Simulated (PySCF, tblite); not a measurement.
Isomers of C9H7 (doublet state). All values are computed: GFN2-xTB (tblite) harmonic vibrations without scaling, gas phase. The method is semi-empirical: single wavenumbers can be off by several per cent or more. One conformer each. Open shells enter through the occupations alone, without spin polarisation, and single modes of such species can be off by tens of per cent.

Electronic energies: B3LYP/pcH-1 single points on the GFN2-xTB geometries (PySCF, gas phase).

```csv
SMILES,"electronic energy, lowest = 0 (kcal/mol)"
C#C[CH]C#C/C=C/C=C,49.9
C#C/C=C(\C#C)C([CH2])=C,68.8
C#CC1=[C]C=C/C1=C/C,62.1
C#CC1=C[C]=C/C1=C/C,61.4
C#Cc1ccc([CH2])cc1,0.0
C#CC1=CC=[C]/C1=C/C,61.8
```

How do GFN2-xTB zero-point energies change the relative energies?

| SMILES | ZPE (kcal/mol) | of it from modes above 1550 cm⁻¹ | electronic (kcal/mol) | with ZPE, lowest = 0 (kcal/mol) | lowest mode (cm⁻¹) | rings |
| --- | --- | --- | --- | --- | --- | --- |
| C#Cc1ccc([CH2])cc1 | 75.4 | 36.8 | 0.0 | 0.0 | 85 | 1 |
| C#C[CH]C#C/C=C/C=C | 72.5 | 39.6 | 49.9 | 46.9 | 48 | 0 |
| C#CC1=C[C]=C/C1=C/C | 74.7 | 39.0 | 61.4 | 60.7 | 77 | 1 |
| C#CC1=CC=[C]/C1=C/C | 74.7 | 39.0 | 61.8 | 61.1 | 70 | 1 |
| C#CC1=[C]C=C/C1=C/C | 74.7 | 38.9 | 62.1 | 61.3 | 70 | 1 |
| C#C/C=C(\C#C)C([CH2])=C | 71.9 | 40.7 | 68.8 | 65.2 | 53 | 0 |

The zero-point energies span 3.5 kcal/mol, from `C#C/C=C(\C#C)C([CH2])=C` to `C#Cc1ccc([CH2])cc1`. The order is unchanged.

And how do the electronic energies of GFN2-xTB itself compare?

`C#Cc1ccc([CH2])cc1` 0.0; `C#C[CH]C#C/C=C/C=C` 55.5; `C#CC1=C[C]=C/C1=C/C` 58.3; `C#CC1=CC=[C]/C1=C/C` 58.7; `C#CC1=[C]C=C/C1=C/C` 59.1; `C#C/C=C(\C#C)C([CH2])=C` 72.4 kcal/mol, lowest = 0. Against the energies above, taken from the same isomer `C#Cc1ccc([CH2])cc1`, the largest difference is 5.6 kcal/mol.

What do entropy and thermal enthalpy add at 298.15 K and 1 bar (rigid rotor, harmonic oscillator, one conformer each)?

```csv
SMILES,point group,symmetry number,S (cal/(mol K)),H − H(0) (kcal/mol),ZPE + H − H(0) − TS (kcal/mol)
C#Cc1ccc([CH2])cc1,C2v,2,87.4,5.72,55.1
C#C[CH]C#C/C=C/C=C,Cs,1,101.1,7.10,49.5
C#CC1=C[C]=C/C1=C/C,Cs,1,93.8,6.29,53.1
C#CC1=CC=[C]/C1=C/C,Cs,1,94.0,6.31,53.0
C#C/C=C(\C#C)C([CH2])=C,C1,1,98.9,7.01,49.4
```

S holds R ln(2S + 1) for the spin.

Not tabulated: `C#CC1=[C]C=C/C1=C/C` (point group not settled).

Wall times with 16 atoms in the input: PySCF (6 runs), 2.2 to 3.5 min each. They ran on one thread of AMD EPYC or Intel Xeon at 2.5 GHz. The times give a sense of scale. The hosts were shared with other jobs, which can slow a run.
